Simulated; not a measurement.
The lawrencium ion Lr86+, 17 electrons, occupied as [Ne] 3s2 3p5 (the NIST ground configuration). Calculated with a radial shooting solver on a logarithmic mesh with Libxc functionals: Dirac Kohn-Sham, PBE, spin-unpolarised, spherical densities, point nucleus; open shells are shared between the two j in proportion to 2j + 1.

Unscreened Slater integrals over Kohn-Sham orbitals (hartree). Large and small components are both included.

integral          value
F0(3p3/2,3p3/2)  7.1496
F2(3p3/2,3p3/2)  3.5028
F0(3p3/2,3p1/2)  7.6617
G2(3p3/2,3p1/2)  3.3493
F0(3p3/2,3s1/2)  7.4040
G1(3p3/2,3s1/2)  4.6666
F0(3p3/2,2p3/2)  9.4797
F2(3p3/2,2p3/2)  2.5540
G0(3p3/2,2p3/2)  1.0509
G2(3p3/2,2p3/2)  1.1441
F0(3p1/2,3p1/2)  8.3729
F0(3p1/2,3s1/2)  8.0043
G1(3p1/2,3s1/2)  4.7681
F0(3p1/2,2p3/2)  10.752
G2(3p1/2,2p3/2)  1.2476
F0(3s1/2,3s1/2)  7.7202
F0(3s1/2,2p3/2)  9.9777
G1(3s1/2,2p3/2)  1.0688
F0(2p3/2,2p3/2)  18.747
F2(2p3/2,2p3/2)  8.8790

The calculation behind this took 0.05 s of wall time on one thread (processor not recorded).
